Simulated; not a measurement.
Question: Calculated with a radial shooting solver on a logarithmic mesh with Libxc functionals: scalar-relativistic Kohn-Sham, LDA (Slater exchange, VWN5 correlation), spin-unpolarised, spherical densities, finite nucleus; Fermi nuclear charge, rms radius of each element as measured or else 0.836 A^(1/3) + 0.57 fm. Response by self-consistent Sternheimer equations with the Hartree and adiabatic LDA kernel, the relativistic mass of each level held fixed and spin-orbit coupling left out. For heavy and open-shell atoms this level of theory can miss by tens of per cent. Estimate the static dipole polarisabilities of Tb ([Xe] 4f9 6s2) and Bh2+ ([Rn] 5f14 6d4 7s1) and the C6 coefficients of the three pairs.

Answer: alpha = 151.1 and 19.78 bohr^3; C6 = 2242 (Tb-Tb), 500.3 (Tb-Bh2+), 170.9 (Bh2+-Bh2+) hartree bohr^6.

Timing: of two timed runs behind this, the shorter needed 0.67 s of wall time and the longer 0.95 s, on one thread (processor not recorded).
